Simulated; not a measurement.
`C[CH](O)[GaH2]` + `BO` → `B[O][GaH2]` + ethanol  (ligand exchange at a Ga–C bond)

Computed with an electronic-structure code on PBE0-D4/def2-TZVP structures; ΔE is electronic, products minus reactants. CCSD(T)/CBS adds triple-zeta CCSD(T) − MP2 to the extrapolated MP2 energy (def2 sets, frozen cores). This one scheme is used for every species. Functionals use def2-TZVPP. For Ga outer-core shells are correlated without core-valence functions, which leaves a few kJ/mol of doubt a bond. Scalar relativity is left out up to krypton. Each species was taken in one conformer, which may not be the lowest. Close contacts that the SMILES don't draw, and that count in the energies: Ga···O 2.32 Å in `C[CH](O)[GaH2]`.

`C[CH](O)[GaH2]`:

```xyz
11

C    -0.227   -1.211   -0.688
C    -0.103   -0.300    0.497
O    -1.164    0.725    0.522
Ga    1.094    1.267    0.549
H     0.549   -1.979   -0.651
H    -1.199   -1.720   -0.709
H    -0.100   -0.671   -1.632
H    -0.216   -0.847    1.433
H    -1.471    0.855   -0.382
H     1.329    1.955   -0.846
H     1.510    1.926    1.906
```

`BO`:

Cartesian coordinates in Å:
```
B -0.078 -0.074 -0.407
O -0.378 0.089 0.897
H -0.989 -0.314 -1.144
H 1.057 0.020 -0.791
H 0.388 0.280 1.445
```

`B[O][GaH2]`:

Z-matrix (Å, degrees):
```
B
O 1 1.331
H 1 1.205 2 118.8
H 1 1.208 2 120.8 3 -180.0
Ga 2 1.788 1 149.5 3 179.9
H 5 1.555 2 114.4 1 92.1
H 5 1.555 2 114.4 1 -91.9
```

`CCO`:

Z-matrix (Å, degrees):
```
C
C 1 1.513
H 1 1.092 2 110.6
H 1 1.093 2 110.8 3 120.4
H 1 1.095 2 111.1 3 -120.1
O 2 1.413 1 112.9 3 56.8
H 2 1.099 1 110.2 3 -178.8
H 2 1.093 1 110.3 3 -60.9
H 6 0.961 2 108.2 1 58.8
```

(1) Is it downhill or uphill in electronic energy at CCSD(T)/CBS, and by how much? (Estimate.)

(2) What do these levels give: LDA (SPW92), BHLYP-D4, r2SCAN, CCSD(T)/def2-TZVPP, SCS-MP2/def2-QZVPP, HF/CBS(def2)? (Best estimate.)

(3) What do rigid-rotor, harmonic-oscillator terms from PBE0-D4/def2-TZVP frequencies (298.15 K, 1 bar) make of the CCSD(T)/CBS value? (Best estimate.)

Largest T1 diagnostic among the species: 0.016.

Results:

(1) The program gave: Downhill: ΔE = -87.4 kJ/mol.

(2) Computed: LDA (SPW92) -73.4, BHLYP-D4 -106.6, r2SCAN -90.2, CCSD(T)/def2-TZVPP -92.8, SCS-MP2/def2-QZVPP -98.1, HF/CBS(def2) -133.1 kJ/mol.

(3) Computed: ΔZPE = +0.6 kJ/mol, ΔH = -86.2 kJ/mol, ΔS = 21 J/(mol·K), ΔG = -92.4 kJ/mol.

From r2SCAN to r2SCAN0 (25 % exact exchange), in def2-TZVPP and without D4, ΔE moves by −5.5 kJ/mol. At CCSD(T), def2-SVP lies −10.1 kJ/mol from the extrapolated value and def2-TZVPP −5.4 kJ/mol. Leaving LDA and LC-ωPBE aside and taking each functional with its dispersion term where it has one, the values, not all of them listed here, spread over 26.3 kJ/mol, from BHLYP-D4 to revPBE-D4. LDA lies +10.4 kJ/mol from PBE without D4.

Wall times of runs on species here (5 to 11 atoms): revPBE-D4/def2-TZVPP single point (4 runs), 0.55 to 2.8 s each on 2 threads; PBE0-D4/def2-TZVPP single point (4 runs), 0.65 to 4.1 s each on 2 threads; CCSD(T)/def2-SVP single point (4 runs), 0.3 to 11 s each on 2 threads; MP2/def2-QZVPP single point (3 runs), 8.5 to 24 s each on 2 threads, plus one NVIDIA H100 GPU for one of the runs; PBE0-D4/def2-TZVP relaxation (4 runs), 3.9 to 61 s each on 2 threads, plus one NVIDIA H100 GPU for one of the runs; PBE0-D4/def2-TZVP vibrational analysis (4 runs), 13 s to 1.9 min each on 2 threads, plus one NVIDIA H100 GPU for one of the runs. They ran on AMD EPYC 7R13 or Arm Neoverse N1 (where recorded). Some hosts and some GPUs were shared, so the times are rough. The program was a development build.
